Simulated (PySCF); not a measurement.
Species: C4H5BCl2.
Atom-mapped SMILES: `[CH3:1][CH2:2][C:3]#[C:4][B:5]([Cl:6])[Cl:7]` (hydrogens: H8, H9, H10 on C1; H11, H12 on C2)

Level of theory: PBE0-D3(BJ)/def2-SVP geometry optimisation, gas phase in PySCF 2.14.0.

**Question.** What internal coordinates does the optimisation give?

**Answer.** 
```json
{"bond": "C1–C2", "length (Å)": "1.527"}
{"bond": "C2–C3", "length (Å)": "1.452"}
{"bond": "C3≡C4", "length (Å)": "1.221"}
{"bond": "C4–B5", "length (Å)": "1.505"}
{"bond": "B5–Cl6, B5–Cl7", "length (Å)": "1.753"}
{"bond": "C1–H8, C1–H9, C1–H10", "length (Å)": "1.100"}
{"bond": "C2–H11, C2–H12", "length (Å)": "1.104"}
```

Bonds in one row agree within 0.01 Å and their mean is given. A selection of angles:
```json
{"angle": "C2–C1–H8", "degrees": "111.0"}
{"angle": "C2–C1–H10", "degrees": "110.4"}
{"angle": "H8–C1–H9", "degrees": "107.8"}
{"angle": "C1–C2–C3", "degrees": "114.0"}
{"angle": "C1–C2–H11", "degrees": "110.6"}
{"angle": "C1–C2–H12", "degrees": "110.4"}
{"angle": "C3–C2–H11", "degrees": "108.2"}
{"angle": "H11–C2–H12", "degrees": "105.4"}
{"angle": "C2–C3–C4", "degrees": "179.1"}
{"angle": "C3–C4–B5", "degrees": "179.6"}
{"angle": "C4–B5–Cl6", "degrees": "120.7"}
{"angle": "Cl6–B5–Cl7", "degrees": "118.8"}
```

B5 (three-coordinate boron) is planar (angles 120.7°, 120.6° and 118.8°, sum 360.0°, 0.00 Å off the plane of its three neighbours). The 3 C–C bonds span 1.221 Å (C3≡C4, drawn triple) to 1.527 Å (C1–C2, drawn single), a spread of 0.306 Å.

Point group: near Cs, missed by 0.28 Å at most; the miss may be what the optimiser left on a soft mode. PBE0-D3(BJ)/def2-SVP frequencies: not computed here.

Timing: the PBE0-D3(BJ)/def2-SVP geometry optimisation behind this (12 atoms in its input) needed 54 s (wall time) on one thread of Arm Neoverse V2, with a peak memory of 0.54 GiB. The host was shared with other jobs, which can slow a run.
